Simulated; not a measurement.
Results of a calculation; reference values are marked as such.
All-electron atom: Db III in [Rn] 5f14 6d2 7s1.

Level of theory: scalar-relativistic Kohn-Sham, exchange-only r2SCAN, spin-polarised, spherical densities, finite nucleus; open shells are filled with parallel spins first (spin-orbit coupling, left out, can overturn this in heavy ions); meta-GGA in the generalised Kohn-Sham scheme; Fermi nuclear charge, rms radius 5.96 fm (estimated from 0.836 A^(1/3) + 0.57 fm) (a radial shooting solver on a logarithmic mesh with Libxc functionals).

Energy parts (Ry):
total: -78891.0729
kinetic: 99320.6732
electron-nucleus: -205586.1798
Hartree: 28566.2683
exchange: -1191.8346

Orbitals (lengths in bohr, moments of r in powers of bohr; <r^-3> diverges for s and p1/2):
| orbital | occ. | eigenvalue (Ry) | <r^2> | <r^4> | <1/r> | <r^-3> |
|---|---|---|---|---|---|---|
| 1s up | 1 | -11893.07 | 0.0001756 | 9.321e-08 | 159.7 | - |
| 1s down | 1 | -11893.07 | 0.0001756 | 9.321e-08 | 159.7 | - |
| 2s up | 1 | -2351.336 | 0.002574 | 0.00001185 | 37.75 | - |
| 2s down | 1 | -2351.330 | 0.002574 | 0.00001185 | 37.75 | - |
| 2p up | 3 | -1842.856 | 0.002515 | 0.00001277 | 28.73 | 85420 |
| 2p down | 3 | -1842.851 | 0.002515 | 0.00001277 | 28.73 | 85420 |
| 3s down | 1 | -620.2933 | 0.01659 | 0.0004174 | 13.68 | - |
| 3s up | 1 | -620.2931 | 0.01659 | 0.0004174 | 13.68 | - |
| 3p down | 3 | -482.7817 | 0.01900 | 0.0005658 | 11.21 | 21900 |
| 3p up | 3 | -482.7815 | 0.01900 | 0.0005658 | 11.21 | 21900 |
| 3d up | 5 | -387.1974 | 0.01608 | 0.0004489 | 10.19 | 2101 |
| 3d down | 5 | -387.1954 | 0.01608 | 0.0004489 | 10.19 | 2101 |
| 4s up | 1 | -171.6994 | 0.07459 | 0.007923 | 5.989 | - |
| 4s down | 1 | -171.6959 | 0.07459 | 0.007923 | 5.989 | - |
| 4p up | 3 | -126.9465 | 0.09101 | 0.01199 | 5.048 | 6174 |
| 4p down | 3 | -126.9436 | 0.09100 | 0.01199 | 5.048 | 6174 |
| 4d up | 5 | -90.32340 | 0.09830 | 0.01467 | 4.536 | 553.8 |
| 4d down | 5 | -90.31961 | 0.09829 | 0.01467 | 4.536 | 553.8 |
| 4f up | 7 | -54.56373 | 0.09111 | 0.01418 | 4.185 | 128.7 |
| 4f down | 7 | -54.56041 | 0.09111 | 0.01418 | 4.185 | 128.7 |
| 5s up | 1 | -42.16149 | 0.2994 | 0.1247 | 2.783 | - |
| 5s down | 1 | -42.15309 | 0.2995 | 0.1247 | 2.783 | - |
| 5p up | 3 | -27.70688 | 0.3913 | 0.2168 | 2.335 | 1636 |
| 5p down | 3 | -27.70080 | 0.3914 | 0.2168 | 2.335 | 1635 |
| 5d up | 5 | -14.80561 | 0.5173 | 0.3993 | 1.979 | 126.5 |
| 5d down | 5 | -14.79998 | 0.5171 | 0.3985 | 1.979 | 126.5 |
| 6s up | 1 | -7.50120 | 1.396 | 2.801 | 1.201 | - |
| 6s down | 1 | -7.46135 | 1.378 | 2.706 | 1.209 | - |
| 6p up | 3 | -4.02943 | 2.257 | 7.650 | 0.9158 | 262.2 |
| 6p down | 3 | -3.91909 | 2.165 | 6.908 | 0.9338 | 274.7 |
| 5f up | 7 | -2.96450 | 0.9691 | 1.820 | 1.464 | 18.02 |
| 5f down | 7 | -2.93832 | 0.9439 | 1.674 | 1.474 | 18.24 |
| 7s up | 1 | -1.54995 | 8.479 | 103.0 | 0.4569 | - |
| 6d up | 2 | -1.37270 | 5.481 | 49.96 | 0.5804 | 9.464 |
| 7s down | 0 | -1.21537 | 9.147 | 125.7 | 0.4450 | - |
| 6d down | 0 | -1.12033 | 5.291 | 49.25 | 0.6024 | 10.70 |

The highest occupied level is 6d up at -18.677 eV. The spin density at the nucleus is 775.4 e/bohr^3 (1s 3.9, 2s -3.0, 3s 3.1, 4s 3.4, 5s 3.4, 6s -80.6, 7s 845.3). The electron density at the nucleus is 2.136e+07 e/bohr^3 (large components only). Summed over all electrons, <r^2> = 60.27 bohr^2, which gives a Langevin (diamagnetic) susceptibility term of -47.7 x 10^-6 cm^3/mol.

Cost: the run behind this took 0.36 s on one thread (processor not recorded).
